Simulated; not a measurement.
An input meant for the cluster CaCl2⁻ (charge -1, doublet; atoms displaced at random, 0.03 Å in each coordinate).

```yaml
crystal:
  periodic: [false, false, false]
  atoms:
    - {symbol: Ca, position_ang: [0.026625, -0.004025, 0.000688]}
    - {symbol: Cl, position_ang: [-0.958722, -1.819928, 1.297942]}
    - {symbol: Cl, position_ang: [0.828522, 1.881522, -1.333166]}
basis:
  gaussian: {orbitals: x2c-TZVPPall}
total_charge: -1
magnetization: {spin_polarized: true, initial_magnetization: 1}
hamiltonian: {xc: {name: HF}}
correlation: {method: mp2, frozen_orbitals: {Ca: 0}}
scf: {omitted_lower_state_checks: [starts]}
output: {forces: true}
```

```sh
$ dft run in.yaml --threads 4 --pin off --events-out ev --progress --plain --max-ram 3916MiB
```

It prints (some lines left out):

```
Functional definition: HF
Error: "frozen_orbitals" has no count for Cl
```

Problem. What is wrong with this run?

Solution. Frozen orbitals are typed for one element alone, and the program wants a count for each (the count typed has to fit that element's core, too). The program refused the input.

Run time: the run behind this (3 atoms in its input) lasted 0.1 s of wall time on 4 threads of Intel Xeon at 2.5 GHz. The host was shared, so the time is rough. The program was a development build.
